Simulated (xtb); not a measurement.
xtb input:

```bash
xtb mol.xyz --gfn 1 --sp --chrg 1 --uhf 0
```
mol.xyz:
```
3

In     0.00000000     0.00000000     0.00000000
Cl    -0.00000000    -0.00000000    -2.22420788
Cl     0.00000000     0.00000000     2.22420788
```

Problem. What final total energy does it print?

Solution. -9.62147 Eh (GFN1-xTB).
